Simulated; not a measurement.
Mulliken charges of `F/C=C/C(F)(F)F` from PBE/def2-TZVPP (PBE0-D4/def2-TZVP geometry).

| atom | x (Å) | y (Å) | z (Å) | charge (e) |
| --- | --- | --- | --- | --- |
| F1 | -2.037 | 1.530 | -0.235 | -0.134 |
| C2 | -1.223 | 0.550 | 0.130 | 0.093 |
| C3 | 0.005 | 0.461 | -0.343 | -0.181 |
| C4 | 0.919 | -0.636 | 0.065 | 0.400 |
| F5 | 1.314 | -1.358 | -0.994 | -0.129 |
| F6 | 0.355 | -1.482 | 0.936 | -0.138 |
| F7 | 2.031 | -0.155 | 0.638 | -0.129 |
| H8 | -1.674 | -0.138 | 0.834 | 0.111 |
| H9 | 0.398 | 1.183 | -1.047 | 0.108 |

Task: By hand: the dipole of these point charges (1 e Å = 4.8032 D).

Result: Σ q r = (-0.097, 0.020, 0.028) e Å, of length 0.103 e Å = 0.49 D.

Task: How does the dipole of the full density compare? (Best estimate.)

Result: Computed: (-0.204, 0.133, -0.009) e Å, 1.17 D; the point charges give 0.42 times that, at 28° from its direction.

Point charges leave out the atoms' own dipoles, such as those of lone pairs, and Mulliken's split depends on the basis, so the two needn't agree.

Wall times of runs on this molecule (9 atoms): PBE0-D4/def2-TZVPP single point, 5.5 s on 2 threads; PBE0-D4/def2-TZVP vibrational analysis, 76 s on one NVIDIA H100 GPU, with 2 threads. The processor wasn't recorded. Some GPUs were shared with other jobs. The program was a development build.
